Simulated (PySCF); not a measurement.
## Trend along group 14: MAt molecules

r²SCAN with double-zeta basis sets in PySCF, for the lowest determinant that a PBE0 search found; no spin–orbit coupling. De refers to high-spin ground-configuration atoms. A positive dipole means M(−)At(+).

```csv
M,basis,state (unpaired electrons),Re (Å),ωe (cm⁻¹),De (eV),μ (D)
C,def2-SVP,doublet (π ↑),2.163,576,2.68,2.03
Si,cc-pV(D+d)Z/cc-pVDZ-PP,doublet (π ↑),2.561,328,3.02,-0.25
Ge,def2-SVP,doublet (π ↑),2.628,216,2.96,-0.77
Sn,def2-SVP,doublet (π ↑),2.826,170,2.85,-1.87
Pb,def2-SVP,doublet (π ↑),2.912,139,2.78,-2.85
```

Problem. By what factor does the bond length vary along the series?

Solution. At r²SCAN it runs from 2.163 Å (AtC) to 2.912 Å (AtPb), a factor of 1.35.

The rows differ in basis set, which adds steps of its own.

Down a group the atoms grow and get heavier, so bonds lengthen and wavenumbers fall; this series shows no clear exception.

Spin–orbit coupling is left out, which matters for elements this heavy, above all for dissociation energies. States were picked by a PBE0 search and need not be the measured ground states.
